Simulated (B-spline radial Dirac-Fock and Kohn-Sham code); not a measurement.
# Binding energies of Es³⁺ at several levels of theory

System: the Es³⁺ ion, configuration [Rn] 5f8 7s2 (not the ground configuration).

The density-functional columns are spherical, spin-unpolarised Dirac-Kohn-Sham results without Breit or QED terms: −ε is minus the orbital energy of the initial state and ΔSCF the difference of two total energies. The reference in the last column comes from Dirac-Fock ΔSCF + Breit + QED. All numbers are from a radial B-spline solver, in eV; a selection of levels is shown. The Kohn-Sham columns are given as differences from the reference. For the 1s level of heavy atoms much of the gap between ΔSCF and the reference is the Breit and QED part, -956.0 eV here; for other levels the error of the functional can be larger.

```
level  LDA −ε − DF  LDA ΔSCF − DF  Dirac-Fock
    K        +86.7         +961.0    138447.4
   L1       -185.9          -15.0     26848.4
   L2        -96.8         +130.1     25920.2
   L3       -158.5           +8.2     20439.0
   M1       -126.6          -74.5      7046.0
   M2        -98.0          -40.9      6624.0
   M3       -102.1          -54.8      5326.7
   M4        -76.2          -18.8      4676.3
   M5        -80.1          -25.8      4428.0
   N1        -77.0          -53.7      1945.9
   N2        -64.9          -41.4      1750.6
   N3        -63.3          -42.4      1397.0
   N4        -47.5          -26.3      1090.1
   N5        -47.2          -26.7      1027.0
   N6        -25.3           -3.4       621.1
   N7        -25.8           -4.2       604.3
   O1        -31.4          -19.1       495.2
   O2        -25.1          -13.0       413.2
   O3        -26.7          -15.7       323.5
   O4        -15.4           -5.0       200.8
   O5        -15.5           -5.3       187.2
 O6,7         -6.1           +2.5       53.58
   P1        -10.9           -3.3       109.7
   P2         -6.2           +1.1       81.05
   P3         -5.5           +1.0       63.78
   Q1         -1.5           +2.5       29.95
```

Values without a named source are computed, but for edge energies of neutral atoms, which are taken from tables.
